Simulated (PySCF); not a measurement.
PySCF job for Al(H)(NCO)(OH) (CH2AlNO2), SMILES O=C=[N][AlH][OH], r2SCAN/def2-TZVP. Geometry optimised at PBE0-D3(BJ)/def2-SVP. The values are those of a single conformer.

```python
import numpy as np
from pyscf import gto, scf, dft, lo
from pyscf.data import radii
from pyscf.prop.polarizability import rks as pol

mol = gto.M(
    atom='''
    Al   -0.52261151   -1.17773551    0.00000000
    H    -1.99819896   -1.69978039   -0.00000001
    N    -0.15823563    0.56435580    0.00000000
    C     0.04915086    1.74746982   -0.00000000
    O     0.25449945    2.89759312   -0.00000000
    O     0.73621428   -2.30827784   -0.00000000
    H     1.67918300   -2.13948973    0.00000000
    ''',
    basis='def2-TZVP',
    charge=0,
    spin=0,
    symmetry=True,
    max_memory=1600,
    verbose=4,
)
mf = dft.RKS(mol, xc='r2scan').density_fit(auxbasis='def2-universal-jkfit')
mf.grids.level = 4
mf.conv_tol = 1e-10
mf.max_cycle = 100
mf.kernel()
mf.analyze()

# [left out here: the lines that compute and print the populations, bond orders and multipoles]
```

Log of the run:

```
PySCF version 2.14.0

[INPUT] verbose = 4
[INPUT] num. atoms = 7
[INPUT] num. electrons = 44
[INPUT] charge = 0
[INPUT] spin (= nelec alpha-beta = 2S) = 0
[INPUT] symmetry True subgroup None
[INPUT] Mole.unit = angstrom
[INPUT] Symbol           X                Y                Z      unit          X                Y                Z       unit  Magmom
[INPUT]  1 Al    -0.522611510000  -1.177735510000   0.000000000000 AA   -0.987592623445  -2.225597561075   0.000000000000 Bohr   0.0
[INPUT]  2 H     -1.998198960000  -1.699780390000  -0.000000010000 AA   -3.776048776791  -3.212119409006  -0.000000018897 Bohr   0.0
[INPUT]  3 N     -0.158235630000   0.564355800000   0.000000000000 AA   -0.299022003848   1.066477898810   0.000000000000 Bohr   0.0
[INPUT]  4 C      0.049150860000   1.747469820000   0.000000000000 AA    0.092881664187   3.302239370743   0.000000000000 Bohr   0.0
[INPUT]  5 O      0.254499450000   2.897593120000   0.000000000000 AA    0.480934259352   5.475657417224   0.000000000000 Bohr   0.0
[INPUT]  6 O      0.736214280000  -2.308277840000   0.000000000000 AA    1.391243358194  -4.362012937003   0.000000000000 Bohr   0.0
[INPUT]  7 H      1.679183000000  -2.139489730000   0.000000000000 AA    3.173195983026  -4.043049636020   0.000000000000 Bohr   0.0

nuclear repulsion = 180.865871813409
point group symmetry = Cs
symmetry origin: [ 0.00000000e+00  4.29483035e-10 -4.29483210e-10]
symmetry axis x: [1.00000000e+00 1.18640113e-09 1.29693665e-09]
symmetry axis y: [ 1.18640113e-09 -1.00000000e+00 -1.09069803e-10]
symmetry axis z: [-1.29693665e-09 -1.09069770e-10  1.00000000e+00]
num. orbitals of irrep A' = 119
num. orbitals of irrep A" = 54
number of shells = 65
number of NR pGTOs = 263
number of NR cGTOs = 173
basis = def2-TZVP
ecp = {}


******** <class 'pyscf.df.df_jk.DFSymAdaptedRKS'> ********
method = DFSymAdaptedRKS
initial guess = minao
damping factor = 0
level_shift factor = 0
DIIS = <class 'pyscf.scf.diis.CDIIS'>
diis_start_cycle = 1
[...]
MO #105 (A' #74), energy= 2.61780746235372 occ= 0
MO #106 (A" #32), energy= 2.67940282804906 occ= 0
MO #107 (A' #75), energy= 2.67968274303843 occ= 0
MO #108 (A" #33), energy= 2.69884227912698 occ= 0
MO #109 (A' #76), energy= 2.7295456515358 occ= 0
MO #110 (A' #77), energy= 2.81250596551163 occ= 0
MO #111 (A' #78), energy= 2.88874360530259 occ= 0
MO #112 (A" #34), energy= 2.89974174637839 occ= 0
MO #113 (A" #35), energy= 2.91842803068553 occ= 0
MO #114 (A' #79), energy= 2.91884633584266 occ= 0
MO #115 (A' #80), energy= 2.93734556780689 occ= 0
MO #116 (A" #36), energy= 2.96906513193933 occ= 0
MO #117 (A' #81), energy= 2.97774060916366 occ= 0
MO #118 (A' #82), energy= 3.03502217164211 occ= 0
MO #119 (A' #83), energy= 3.09387778217383 occ= 0
MO #120 (A" #37), energy= 3.20201603715932 occ= 0
MO #121 (A' #84), energy= 3.23564607751773 occ= 0
MO #122 (A' #85), energy= 3.3973442533647 occ= 0
MO #123 (A' #86), energy= 3.46957439623522 occ= 0
MO #124 (A' #87), energy= 3.66615069667578 occ= 0
MO #125 (A" #38), energy= 3.76796704286614 occ= 0
MO #126 (A' #88), energy= 3.79377448932591 occ= 0
MO #127 (A' #89), energy= 3.91024443658674 occ= 0
MO #128 (A" #39), energy= 4.01010133839314 occ= 0
MO #129 (A' #90), energy= 4.01558025070662 occ= 0
MO #130 (A" #40), energy= 4.46751607662544 occ= 0
MO #131 (A' #91), energy= 4.47941391561609 occ= 0
MO #132 (A' #92), energy= 4.4964634157211 occ= 0
MO #133 (A" #41), energy= 4.64126019069705 occ= 0
MO #134 (A' #93), energy= 4.66477462465695 occ= 0
MO #135 (A' #94), energy= 4.88301202885629 occ= 0
MO #136 (A" #42), energy= 5.12717682997035 occ= 0
MO #137 (A' #95), energy= 5.15199518513817 occ= 0
MO #138 (A" #43), energy= 5.20492774811654 occ= 0
MO #139 (A" #44), energy= 5.22039006716568 occ= 0
MO #140 (A' #96), energy= 5.22039748538197 occ= 0
MO #141 (A" #45), energy= 5.23168039704479 occ= 0
MO #142 (A' #97), energy= 5.24562027143885 occ= 0
MO #143 (A' #98), energy= 5.25466960061051 occ= 0
MO #144 (A" #46), energy= 5.49921261698467 occ= 0
MO #145 (A" #47), energy= 5.5284537793323 occ= 0
MO #146 (A' #99), energy= 5.54119392030459 occ= 0
MO #147 (A' #100), energy= 5.55530022749206 occ= 0
MO #148 (A' #101), energy= 5.6371535420598 occ= 0
MO #149 (A" #48), energy= 5.74313324019428 occ= 0
MO #150 (A' #102), energy= 5.74351994495979 occ= 0
MO #151 (A' #103), energy= 6.01045762221788 occ= 0
MO #152 (A' #104), energy= 6.35188116037402 occ= 0
MO #153 (A" #49), energy= 6.36745607384055 occ= 0
MO #154 (A' #105), energy= 6.36766369434852 occ= 0
MO #155 (A" #50), energy= 6.4173718274446 occ= 0
MO #156 (A' #106), energy= 6.56670412889815 occ= 0
MO #157 (A" #51), energy= 6.60691744577358 occ= 0
MO #158 (A" #52), energy= 6.69961708220984 occ= 0
MO #159 (A' #107), energy= 6.7138491162978 occ= 0
MO #160 (A' #108), energy= 6.8099888568559 occ= 0
MO #161 (A" #53), energy= 6.96178079658688 occ= 0
MO #162 (A' #109), energy= 6.96523952609262 occ= 0
MO #163 (A' #110), energy= 7.17293369136615 occ= 0
MO #164 (A' #111), energy= 7.23576924960518 occ= 0
MO #165 (A' #112), energy= 7.38809268395556 occ= 0
MO #166 (A' #113), energy= 7.99065545799917 occ= 0
MO #167 (A" #54), energy= 9.20609074060075 occ= 0
MO #168 (A' #114), energy= 9.45842755190457 occ= 0
MO #169 (A' #115), energy= 9.78362008056472 occ= 0
MO #170 (A' #116), energy= 24.0050055076409 occ= 0
MO #171 (A' #117), energy= 32.6968914517588 occ= 0
MO #172 (A' #118), energy= 43.468395919318 occ= 0
MO #173 (A' #119), energy= 44.2193745574054 occ= 0
 ** Mulliken pop on meta-lowdin orthogonal AOs  **
 ** Mulliken pop  **
pop of  0 Al 1s           1.99997
pop of  0 Al 2s           1.99945
pop of  0 Al 3s           0.74575
pop of  0 Al 4s           0.00454
pop of  0 Al 5s           0.00023
pop of  0 Al 2px          1.99989
pop of  0 Al 2py          1.99988
pop of  0 Al 2pz          1.99984
pop of  0 Al 3px          0.56685
pop of  0 Al 3py          0.40378
pop of  0 Al 3pz          0.24165
pop of  0 Al 4px          0.00992
pop of  0 Al 4py          0.00713
pop of  0 Al 4pz          0.00146
pop of  0 Al 5px          0.00090
pop of  0 Al 5py          0.00043
pop of  0 Al 5pz          0.00015
pop of  0 Al 6px          0.00027
pop of  0 Al 6py          0.00059
pop of  0 Al 6pz          0.00003
pop of  0 Al 3dxy         0.00920
pop of  0 Al 3dyz         0.01091
pop of  0 Al 3dz^2        0.00226
pop of  0 Al 3dxz         0.00718
pop of  0 Al 3dx2-y2      0.01062
pop of  0 Al 4dxy         0.00127
pop of  0 Al 4dyz         0.00035
pop of  0 Al 4dz^2        0.00045
pop of  0 Al 4dxz         0.00003
pop of  0 Al 4dx2-y2      0.00198
pop of  0 Al 4f-3         0.00066
pop of  0 Al 4f-2         0.00019
pop of  0 Al 4f-1         0.00019
pop of  0 Al 4f+0         0.00052
pop of  0 Al 4f+1         0.00056
pop of  0 Al 4f+2         0.00019
pop of  0 Al 4f+3         0.00059
pop of  1 H 1s            1.14472
pop of  1 H 2s            0.00172
pop of  1 H 3s            0.00093
pop of  1 H 2px           0.00345
pop of  1 H 2py           0.00049
pop of  1 H 2pz           0.00003
pop of  2 N 1s            1.99992
pop of  2 N 2s            1.31815
pop of  2 N 3s            0.00534
pop of  2 N 4s            0.00161
pop of  2 N 5s            0.00025
pop of  2 N 2px           1.43786
pop of  2 N 2py           1.30290
pop of  2 N 2pz           1.43528
pop of  2 N 3px           0.00590
pop of  2 N 3py           0.00271
pop of  2 N 3pz           0.00620
pop of  2 N 4px           0.00034
pop of  2 N 4py           0.00205
pop of  2 N 4pz           0.00014
pop of  2 N 3dxy          0.00099
pop of  2 N 3dyz          0.00021
pop of  2 N 3dz^2         0.00132
pop of  2 N 3dxz          0.00003
pop of  2 N 3dx2-y2       0.00363
pop of  2 N 4dxy          0.00031
pop of  2 N 4dyz          0.00028
pop of  2 N 4dz^2         0.00010
pop of  2 N 4dxz          0.00003
pop of  2 N 4dx2-y2       0.00035
pop of  2 N 4f-3          0.00100
pop of  2 N 4f-2          0.00007
pop of  2 N 4f-1          0.00060
pop of  2 N 4f+0          0.00029
pop of  2 N 4f+1          0.00006
pop of  2 N 4f+2          0.00044
pop of  2 N 4f+3          0.00083
pop of  3 C 1s            1.99991
pop of  3 C 2s            0.80619
pop of  3 C 3s            0.01325
pop of  3 C 4s            0.00127
pop of  3 C 5s            0.00039
pop of  3 C 2px           0.86922
pop of  3 C 2py           0.91735
pop of  3 C 2pz           0.85522
pop of  3 C 3px           0.00496
pop of  3 C 3py           0.01888
pop of  3 C 3pz           0.00438
pop of  3 C 4px           0.00028
pop of  3 C 4py           0.00112
pop of  3 C 4pz           0.00013
pop of  3 C 3dxy          0.00611
pop of  3 C 3dyz          0.00610
pop of  3 C 3dz^2         0.00053
pop of  3 C 3dxz          0.00020
pop of  3 C 3dx2-y2       0.00220
pop of  3 C 4dxy          0.00028
pop of  3 C 4dyz          0.00028
pop of  3 C 4dz^2         0.00008
pop of  3 C 4dxz          0.00001
pop of  3 C 4dx2-y2       0.00022
pop of  3 C 4f-3          0.00279
pop of  3 C 4f-2          0.00011
pop of  3 C 4f-1          0.00188
pop of  3 C 4f+0          0.00057
pop of  3 C 4f+1          0.00015
pop of  3 C 4f+2          0.00085
pop of  3 C 4f+3          0.00190
pop of  4 O 1s            1.99995
pop of  4 O 2s            1.66356
pop of  4 O 3s            0.01018
pop of  4 O 4s            0.00053
pop of  4 O 5s            0.00008
pop of  4 O 2px           1.58815
pop of  4 O 2py           1.48297
pop of  4 O 2pz           1.57534
pop of  4 O 3px           0.00380
pop of  4 O 3py           0.00284
pop of  4 O 3pz           0.00370
pop of  4 O 4px           0.00032
pop of  4 O 4py           0.00039
pop of  4 O 4pz           0.00030
pop of  4 O 3dxy          0.00416
pop of  4 O 3dyz          0.00353
pop of  4 O 3dz^2         0.00262
pop of  4 O 3dxz          0.00011
pop of  4 O 3dx2-y2       0.00736
pop of  4 O 4dxy          0.00020
pop of  4 O 4dyz          0.00014
pop of  4 O 4dz^2         0.00018
pop of  4 O 4dxz          0.00000
pop of  4 O 4dx2-y2       0.00050
pop of  4 O 4f-3          0.00050
pop of  4 O 4f-2          0.00002
pop of  4 O 4f-1          0.00034
pop of  4 O 4f+0          0.00010
pop of  4 O 4f+1          0.00003
pop of  4 O 4f+2          0.00014
pop of  4 O 4f+3          0.00033
pop of  5 O 1s            1.99995
pop of  5 O 2s            1.62840
pop of  5 O 3s            0.00201
pop of  5 O 4s            0.00066
pop of  5 O 5s            0.00008
pop of  5 O 2px           1.44769
pop of  5 O 2py           1.83708
pop of  5 O 2pz           1.83457
pop of  5 O 3px           0.00301
pop of  5 O 3py           0.00430
pop of  5 O 3pz           0.00475
pop of  5 O 4px           0.00091
pop of  5 O 4py           0.00107
pop of  5 O 4pz           0.00036
pop of  5 O 3dxy          0.00295
pop of  5 O 3dyz          0.00162
pop of  5 O 3dz^2         0.00185
pop of  5 O 3dxz          0.00002
pop of  5 O 3dx2-y2       0.00223
pop of  5 O 4dxy          0.00040
pop of  5 O 4dyz          0.00021
pop of  5 O 4dz^2         0.00021
pop of  5 O 4dxz          0.00003
pop of  5 O 4dx2-y2       0.00015
pop of  5 O 4f-3          0.00022
pop of  5 O 4f-2          0.00002
pop of  5 O 4f-1          0.00006
pop of  5 O 4f+0          0.00013
pop of  5 O 4f+1          0.00028
pop of  5 O 4f+2          0.00006
pop of  5 O 4f+3          0.00036
pop of  6 H 1s            0.62909
pop of  6 H 2s            0.00610
pop of  6 H 3s            0.00595
pop of  6 H 2px           0.00057
pop of  6 H 2py           0.00156
pop of  6 H 2pz           0.00149
 [note: PySCF takes these on meta-Lowdin orbitals]
 ** Mulliken atomic charges  **
charge of    0Al =      0.97017
charge of    1H =     -0.15134
charge of    2N =     -0.52921
charge of    3C =      0.48318
charge of    4O =     -0.35239
charge of    5O =     -0.77565
charge of    6H =      0.35524
Dipole moment(X, Y, Z, Debye):  0.65159, -1.21866,  0.00000
Mulliken charges [ 0.5783 -0.0829 -0.3463  0.3373 -0.242  -0.5646  0.3203] spin [0. 0. 0. 0. 0. 0. 0.]
lowdin charges [ 0.1511 -0.108   0.0595 -0.3456  0.1844 -0.1227  0.1813] spin [0. 0. 0. 0. 0. 0. 0.]
meta_lowdin charges [ 0.9702 -0.1513 -0.5292  0.4832 -0.3524 -0.7756  0.3552] spin [0. 0. 0. 0. 0. 0. 0.]
IAO charges [ 1.1387 -0.22   -0.6237  0.5261 -0.3667 -0.8268  0.3723] spin [0. 0. 0. 0. 0. 0. 0.]
bond order Al1-H2: Mayer 0.954, Wiberg (Lowdin) 0.933
bond order Al1-N3: Mayer 1.047, Wiberg (Lowdin) 1.252
bond order Al1-C4: Mayer 0.047, Wiberg (Lowdin) 0.314
bond order N3-C4: Mayer 1.935, Wiberg (Lowdin) 2.492
bond order N3-O5: Mayer 0.218, Wiberg (Lowdin) 0.299
bond order C4-O5: Mayer 2.069, Wiberg (Lowdin) 2.838
bond order Al1-O6: Mayer 1.225, Wiberg (Lowdin) 1.727
bond order Al1-H7: Mayer 0.033, Wiberg (Lowdin) 0.112
bond order O6-H7: Mayer 0.880, Wiberg (Lowdin) 1.023
dipole / D [ 0.6516 -1.2187  0.    ] traceless quadrupole (Buckingham) / D A [[  6.6168  -3.8136  -0.    ]
 [ -3.8136 -14.2921  -0.    ]
 [ -0.      -0.       7.6753]]
ESP charges [ 1.177  -0.2745 -0.8264  0.7256 -0.3968 -0.8439  0.439 ]
Isotropic polarizability 46.9829834456
Polarizability anisotropy 32.761401432
 [note: in bohr^3; PySCF takes this from the diagonal elements only. In this frame the tensor also has xy = 4.564, so the rotation-invariant anisotropy is somewhat larger]
```

The run converged.

Cost: about 4 core-minutes (a rough figure).
